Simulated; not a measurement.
All-electron atom: Mo V in [Kr] 4d2.

All-electron calculation, Dirac Kohn-Sham, LDA (Slater exchange, Perdew-Wang correlation), spin-unpolarised, spherical densities, point nucleus; open shells fill j = l - 1/2 first. Program: a radial shooting solver on a logarithmic mesh with Libxc functionals.

Energy parts (hartree):
part                       energy
total                 -4041.72517
kinetic                4190.06261
electron-nucleus      -9702.42371
Hartree                1588.57498
exchange-correlation   -117.93904

Orbitals (lengths in bohr, moments of r in powers of bohr):
orbital  occ.  eigenvalue (hartree)      <r>
1s1/2       2             -728.9012  0.03520
2s1/2       2             -104.5066   0.1536
2p1/2       2             -96.35043   0.1308
2p3/2       4             -92.44130   0.1354
3s1/2       2             -19.25177   0.4294
3p1/2       2             -16.14697   0.4237
3p3/2       4             -15.50201   0.4343
3d3/2       4              -9.99350   0.4131
3d5/2       6              -9.87115   0.4166
4s1/2       2              -4.08821    1.087
4p1/2       2              -3.18011    1.175
4p3/2       4              -3.08047    1.202
4d3/2       2              -1.71375    1.513
4d5/2       0              -1.70170    1.523
5s1/2       0              -1.34886    2.496
5p1/2       0              -1.10013    2.791
5p3/2       0              -1.07996    2.838

The highest occupied level is 4d3/2 at -46.633 eV. Summed over all electrons, <r^2> = 21.70 bohr^2, which gives a Langevin (diamagnetic) susceptibility term of -17.2 x 10^-6 cm^3/mol. The density falls to 0.001 e/bohr^3 at r = 3.03 bohr. For comparison, the ionisation energy in NIST's Atomic Spectra Database is 54.42 eV (semi-empirical). In exact Kohn-Sham theory the highest level is minus the ionisation energy, but local and semilocal functionals leave it too shallow, through self-interaction and a potential that decays too fast; potentials with the right tail come closer.

Beside tabulated values, note that spin-unpolarised runs miss the spin-polarisation part of the exchange energy of open shells.

The calculation behind this took 0.17 s of wall time on one thread (processor not recorded).
